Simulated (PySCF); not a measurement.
## Levels of Ac(76+) from EOM-EA-GCCSD

Reference: closed-shell Ac(77+), [Ne] 3s2; one electron is added. Calculated with PySCF 2.14, two-component X2C-1e with screened spin-orbit coupling, an uncontracted even-tempered set (17 s from 11 bohr⁻², ratio 2.6; 14 p from 14 bohr⁻², ratio 2.6; 6 d from 14 bohr⁻², ratio 2.8; 4 f from 190 bohr⁻², ratio 2.8); frozen 1s2; the 46 highest virtual spinors dropped; of the others 56 kept and the rest restored at second order. No Breit or QED terms. Binding energies in eV.

```json
{"level": "3p1/2", "Koopmans": "10675.9", "second order": "10677.1", "EOM-CCSD": "10676.2"}
{"level": "3p3/2", "Koopmans": "9771.7", "second order": "9774.4", "EOM-CCSD": "9774.6"}
{"level": "3d3/2", "Koopmans": "9487.0", "second order": "9501.0", "EOM-CCSD": "9470.7"}
{"level": "3d5/2", "Koopmans": "9295.1", "second order": "near a pole", "EOM-CCSD": "9295.0"}
```

Electric-dipole lines between these computed levels:

```
lower  upper  ΔE (eV)  vacuum wavelength (nm)
3p1/2  3d3/2   1205.5                   1.028
3p3/2  3d3/2   303.95                   4.079
3p3/2  3d5/2   479.64                   2.585
```

In EOM-CCSD the overlap with the one-orbital guess is low for 3d3/2 (weight 0.71). That can mean mixing with two-particle, one-hole states, where second order and EOM-CCSD lose accuracy, or only a rotation among the degenerate components of the shell; the terms of those configurations are not listed.

For comparison, the ionisation energy of Ac(76+) is 10660 ± 110 eV (theoretical estimate listed by NIST; NIST Atomic Spectra Database, ionization energies).

Only part of the computed levels is shown.
